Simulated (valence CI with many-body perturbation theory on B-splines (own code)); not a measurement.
## Level structure of Mt⁶⁺

Computed by configuration interaction combined with many-body perturbation theory (CI+MBPT): three valence electrons over a frozen Dirac-Fock core [Rn] 5f14, radial functions for each j: 9 s, 9 p, 10 d, 8 f, 5 g, 3 h, 1 i, with the one-electron correlation potential Σ1, the two-electron term Σ2, the three-electron term Σ3, Breit, model QED; selected CI, second order for the rest, scaled by the run's own slope (own B-spline code, finite nucleus).

No measured spectrum was set against this ion. As an estimate, terms of the open shell hold to 2 to 4 % of their energy, and close levels can change places; different configurations can be misplaced against each other by 1,000 to 8,000 cm⁻¹. Core correlation moves these levels by up to 18000 cm⁻¹, and in measured spectra 5 to 20 % of such shifts remained as error; rates that hang on mixing are uncertain with them. The start configuration was taken from a lighter ion of the sequence.

Levels 1 to 45 of 66, with energies above the lowest level, (6d3/2^3) J=3/2. "Leading %" is the weight of the configuration and term that name the level; weights of strongly mixed levels are sums over their largest components and can fall short. In the jj column 3d3/2^4 stands for four electrons in 3d with j = 3/2. Lifetimes count E1, E2, E3, M1 and M2 decay at the calculated energies, and are blank where another channel may lead or the interval is too uncertain; long ones can be off by a factor of two.

```
No.  Configuration  Term     J  E (cm⁻¹)  Leading %                Leading jj  Lifetime      g
  1            6d3    4F   3/2       0.0         58            6d3/2^3 (92 %)            0.640
  2            6d3    4F   5/2     18816         88      6d3/2^2 6d5/2 (96 %)   5.27 ms  1.050
  3            6d3    4P   3/2     23933         37      6d3/2^2 6d5/2 (94 %)   6.08 ms  1.226
  4            6d3    4F   7/2     26258         50      6d3/2^2 6d5/2 (87 %)    119 ms  1.089
  5            6d3    4P   1/2     27324         55      6d3/2^2 6d5/2 (98 %)   16.1 ms  1.765
  6            6d3    2G   9/2     27937         43      6d3/2^2 6d5/2 (95 %)    22.4 s  1.079
  7            6d3    4P   5/2     42837         60      6d3/2^2 6d5/2 (72 %)   12.6 ms  1.388
  8            6d3    4F   7/2     45614         49      6d3/2 6d5/2^2 (92 %)   2.34 ms  1.067
  9            6d3    4F   9/2     48707         53      6d3/2 6d5/2^2 (91 %)   4.12 ms  1.138
 10            6d3    4P   3/2     51457         43      6d3/2 6d5/2^2 (92 %)   1.83 ms  1.164
 11            6d3    2P   1/2     51617         50      6d3/2 6d5/2^2 (94 %)   3.25 ms  1.571
 12            6d3    2H  11/2     56980         99      6d3/2 6d5/2^2 (99 %)   8.71 ms  1.091
 13            6d3    2D   5/2     58177         62      6d3/2 6d5/2^2 (69 %)   3.91 ms  1.156
 14            6d3    2F   5/2     58512         35      6d3/2 6d5/2^2 (75 %)   5.90 ms  1.119
 15            6d3    2F   7/2     62940         83      6d3/2 6d5/2^2 (91 %)   6.44 ms  1.113
 16         6d2 7s    4F   3/2     65057         82         6d3/2^2 7s (88 %)   3.67 ms  0.498
 17            6d3    2D   3/2     71873         41      6d3/2 6d5/2^2 (48 %)   2.21 ms  1.098
 18         6d2 7s    4F   5/2     72031         59         6d3/2^2 7s (65 %)   2.19 ms  1.046
 19            6d3    2G   9/2     74090         53            6d5/2^3 (92 %)   1.82 ms  1.136
 20         6d2 7s    4P   1/2     84483         78         6d3/2^2 7s (82 %)   1.11 ms  2.444
 21            6d3    2D   3/2     87416         82            6d5/2^3 (48 %)   1.89 ms  0.903
 22         6d2 7s    4F   7/2     88868         92     6d3/2 6d5/2 7s (95 %)   1.46 ms  1.227
 23            6d3    2D   5/2     92151         57            6d5/2^3 (68 %)   1.18 ms  1.161
 24         6d2 7s    4F   5/2     94838         31     6d3/2 6d5/2 7s (86 %)   1.11 ms  1.185
 25         6d2 7s    4P   3/2     98028         86     6d3/2 6d5/2 7s (97 %)   1.14 ms  1.599
 26         6d2 7s    4F   9/2     99715         64     6d3/2 6d5/2 7s (77 %)   1.53 ms  1.253
 27         6d2 7s    2F   5/2    103790         43     6d3/2 6d5/2 7s (77 %)    794 μs  1.152
 28         6d2 7s    2D   3/2    107350         50     6d3/2 6d5/2 7s (77 %)    864 μs  1.001
 29         6d2 7s    2G   7/2    108100         69     6d3/2 6d5/2 7s (96 %)   1.15 ms  0.963
 30         6d2 7s    2P   1/2    114860         75     6d3/2 6d5/2 7s (83 %)    765 μs  0.994
 31         6d2 7s    2G   9/2    121140         63         6d5/2^2 7s (79 %)    875 μs  1.191
 32         6d2 7s    2D   5/2    126800         52         6d5/2^2 7s (94 %)    730 μs  1.312
 33         6d2 7s    2F   7/2    129600         64         6d5/2^2 7s (94 %)    603 μs  1.079
 34         6d2 7s    2P   3/2    136970         64         6d5/2^2 7s (76 %)    593 μs  1.192
 35         6d2 7p   4G°   5/2    146910         54      6d3/2^2 7p1/2 (97 %)    533 ps  0.737
 36         6d2 7s    2S   1/2    150170         77         6d5/2^2 7s (93 %)    462 μs  1.897
 37         6d 7s2    2D   3/2    154900         89         6d3/2 7s^2 (89 %)    134 μs  0.806
 38         6d2 7p   2D°   3/2    155640         40      6d3/2^2 7p1/2 (95 %)    168 ps  0.748
 39         6d2 7p   4D°   1/2    167560         44      6d3/2^2 7p1/2 (93 %)    184 ps  0.677
 40         6d2 7p   4G°   7/2    174920         60  6d3/2 6d5/2 7p1/2 (98 %)    299 ps  1.020
 41         6d2 7p   4F°   5/2    175820         35  6d3/2 6d5/2 7p1/2 (98 %)    211 ps  1.090
 42         6d 7s2    2D   5/2    180310         95         6d5/2 7s^2 (95 %)   76.7 μs  1.200
 43         6d2 7p   2D°   3/2    181760         30  6d3/2 6d5/2 7p1/2 (95 %)    210 ps  1.188
 44         6d2 7p   4P°   1/2    184060         43  6d3/2 6d5/2 7p1/2 (99 %)    192 ps  1.709
 45         6d2 7p   2H°   9/2    185200         38  6d3/2 6d5/2 7p1/2 (92 %)    240 ps  1.066
```

Where two levels of one J and parity lie close, their mixing, g and order are uncertain.

The ionisation energy to 6d2 3F_2 of the next ion comes out as 80.841 eV. All 66 levels together are meant to be complete up to 244000 cm⁻¹.

The run behind this needed 2.9 min of wall time on one thread of Intel Xeon at 2.3 GHz. The host was shared with other jobs, which can slow a run.
